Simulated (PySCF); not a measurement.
This PySCF input asks for the NMR shieldings of `C#[N+][B@@H-](C)[SiH](C)C`, C₄H₁₂BNSi; the geometry comes from GFN2-xTB.

```python
import basis_set_exchange as bse
import numpy as np
from pyscf import gto, dft
from pyscf.prop import nmr

atoms = """
C     1.127991    2.144543   -1.124616
N     1.157077    1.012159   -0.894861
B     1.160968   -0.371902   -0.530418
C     2.259394   -0.570671    0.670794
Si   -0.718073   -0.758492    0.090570
C    -2.012583   -0.451059   -1.286692
C    -1.243060    0.338384    1.570428
H     1.045975    3.172387   -1.324170
H     1.434278   -0.993539   -1.509496
H     3.269238   -0.329968    0.342509
H     2.265985   -1.604712    1.004808
H     2.041751    0.049341    1.538138
H    -0.914990   -2.160792    0.534812
H    -1.858591   -1.124191   -2.124100
H    -1.951308    0.563707   -1.671225
H    -3.025249   -0.602451   -0.926326
H    -0.600683    0.169800    2.429159
H    -1.185210    1.395457    1.322942
H    -2.262714    0.131250    1.880282
"""
names = dict.fromkeys(["C", "N", "B", "Si", "H"], "pcSseg-1")
basis = {el: gto.basis.parse(bse.get_basis(n, elements=[el], fmt="nwchem")) for el, n in names.items()}
mol = gto.M(atom=atoms, basis=basis, charge=0, verbose=0)
mf = dft.RKS(mol, xc="PBE0")
mf.grids.level = 2
mf.grids.alignment = dft.numint.BLKSIZE   # the property module wants whole blocks of grid points
mf.conv_tol = 1e-9
mf.kernel()

calc = nmr.RKS(mf)   # GIAO
C = mf.mo_coeff
Co = C[:, mf.mo_occ > 0]
resp = mf.gen_response(singlet=True, hermi=2)
def vind(x):   # induced exchange potential for any number of trial vectors
    d = np.einsum("pi,xij,qj->xpq", C, 2 * x.reshape(-1, C.shape[1], Co.shape[1]), Co, optimize=True)
    return np.einsum("xpq,pi,qj->xij", resp(d - d.transpose(0, 2, 1)), C, Co, optimize=True).ravel()
mo1, _ = nmr.rhf.solve_mo1(calc, with_cphf=vind)
sigma = calc.kernel(mo1)
for i, s in enumerate(sigma):   # ppm
    w = np.linalg.eigvalsh((s + s.T) / 2)
    print("%2d %-2s iso %8.1f  s11 %8.1f  s22 %8.1f  s33 %8.1f" % (i, mol.atom_pure_symbol(i), w.mean(), *w))
```

Question: What are the results?

Answer: 
```
 0 C  iso     76.2  s11      3.2  s22     18.6  s33    206.6
 1 N  iso     20.8  s11   -155.3  s22   -139.5  s33    357.3
 2 B  iso    141.8  s11    128.8  s22    138.3  s33    158.2
 3 C  iso    182.3  s11    169.1  s22    185.6  s33    192.1
 4 Si iso    369.7  s11    331.5  s22    374.9  s33    402.7
 5 C  iso    191.5  s11    182.5  s22    191.6  s33    200.4
 6 C  iso    195.0  s11    189.4  s22    191.6  s33    204.0
 7 H  iso     27.3  s11     22.9  s22     24.0  s33     35.0
 8 H  iso     29.7  s11     27.5  s22     28.8  s33     32.8
 9 H  iso     31.2  s11     26.8  s22     28.4  s33     38.4
10 H  iso     31.6  s11     26.8  s22     29.0  s33     39.0
11 H  iso     31.8  s11     27.3  s22     31.4  s33     36.6
12 H  iso     27.4  s11     24.5  s22     25.4  s33     32.3
13 H  iso     31.7  s11     27.0  s22     28.6  s33     39.6
14 H  iso     31.8  s11     27.5  s22     30.6  s33     37.4
15 H  iso     31.7  s11     26.7  s22     29.1  s33     39.2
16 H  iso     31.7  s11     26.3  s22     29.6  s33     39.2
17 H  iso     32.0  s11     27.8  s22     30.4  s33     37.7
18 H  iso     31.7  s11     26.8  s22     28.9  s33     39.4
```

These numbers come from an equivalent density-fitted implementation of the same equations, which agrees with the script to about 0.01 ppm for H and up to a few tenths of a ppm for heavy atoms, so last digits may differ.

Size and cost of the density-fitted run: 186 basis functions, 70 s wall time on 1 thread of an Arm Neoverse N1, shared host; peak memory 0.85 GiB.
